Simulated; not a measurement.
Molecule: InCl2, net charge 1, singlet state. SMILES: [Cl][In+][Cl]
Geometry: optimised at B3LYP-D3(BJ)/def2-TZVP.

Quantity: vertical triplet-singlet gap (E(triplet) - E(singlet); each state is the SCF solution reached for its spin), in eV. Correlated levels leave the core frozen; radicals and triplets are spin-unrestricted; no spin-orbit term is included. Frozen are the shells of the preceding noble gas and the d and f shells that filled before the atom's block. Elements after Kr use the def2 effective core potentials (scalar-relativistic). CBS(X,Y): correlation extrapolated as X^-3; Hartree-Fock from the larger set. The bracket is a focal-point correction in the basis named.

RI-MP2/CBS(def2-TZVPPD,def2-QZVPPD)+[CCSD(T)-MP2]/def2-TZVPPD gives 4.92 eV.

**Question.** Another calculation gave 4.01 eV. Which level was it?
(A) PBE/def2-TZVPD
(B) PBE0/def2-TZVPD
(C) wB97M-V/def2-TZVPD
(D) r2SCAN/def2-TZVPD

**Answer.** B, PBE0/def2-TZVPD. The others give 4.58 (wB97M-V), 3.57 (PBE), 3.76 (r2SCAN) eV.
